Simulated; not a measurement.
`[F][Al]1[CH2][GeH2]1` + HI → `[I][Al]1[CH2][GeH2]1` + H–F at 500 K and 1 bar (ligand exchange at the Al–F bond).

Program: an electronic-structure code. Geometries: PBE0-D4/def2-TZVP. ΔE: electronic, gas phase. CCSD(T)/CBS adds triple-zeta CCSD(T) − MP2 to the extrapolated MP2 energy (def2 sets, frozen cores). This one scheme is used for every species. Elements past krypton have def2 core potentials. For Ge, I outer-core shells are correlated without core-valence functions, which leaves a few kJ/mol of doubt a bond. Scalar relativity is left out up to krypton.

| species | CCSD(T)/CBS energy (Eh) | H − E (kJ/mol) | S (J/(mol·K)) |
| --- | --- | --- | --- |
| `[F][Al]1[CH2][GeH2]1` | -2458.40768 | 154.2 | 396.8 |
| HI | -298.03592 | 28.6 | 221.6 |
| `[I][Al]1[CH2][GeH2]1` | -2656.04223 | 152.5 | 430.7 |
| H–F | -100.39570 | 39.4 | 188.7 |

H − E and S are ideal-gas, rigid-rotor, harmonic terms from PBE0-D4/def2-TZVP. 1 Eh = 2625.50 kJ/mol, R = 8.31446 J/(mol·K).

Q: By hand: ΔE, ΔH, ΔS and ΔG.

A: ΔE = (-2656.04223) + (-100.39570) − (-2458.40768) − (-298.03592) = 0.00567 Eh = 14.9 kJ/mol. Δ(H − E) = 152.5 + 39.4 − 154.2 − 28.6 = 9.1, so ΔH = 24.0 kJ/mol. ΔS = 430.7 + 188.7 − 396.8 − 221.6 = 1.0 J/(mol·K). ΔG = 24.0 − 500 × (1.0)/1000 = 23.5 kJ/mol.

Q: By hand: the equilibrium constant, and the temperature at which ΔG would vanish if ΔH and ΔS stayed fixed.

A: log₁₀ K = −ΔG/(RT ln 10) = -2.5. ΔG = 0 at ΔH/ΔS = 24000 K, far beyond where these terms or the molecules hold.

The number of gas molecules stays the same, so ΔS is small and ΔH decides. A doubt of 5 kJ/mol in ΔE shifts log₁₀ K by 0.5 here. These are equilibria of isolated gas molecules and say nothing of rates. Largest T1 diagnostic: 0.013 (customary marks: 0.02 for closed shells, 0.045 for open ones).

Wall-clock times of runs on species here (2 to 8 atoms): PBE0-D4/def2-TZVP relaxation (4 runs), 0.76 to 53 s each; PBE0-D4/def2-TZVP vibrational analysis (4 runs), 1.2 s to 2.5 min each. They ran on 2 to 4 threads of Intel Xeon Platinum 8581C (where recorded). Some hosts were shared, so the times are rough. The program was a development build.
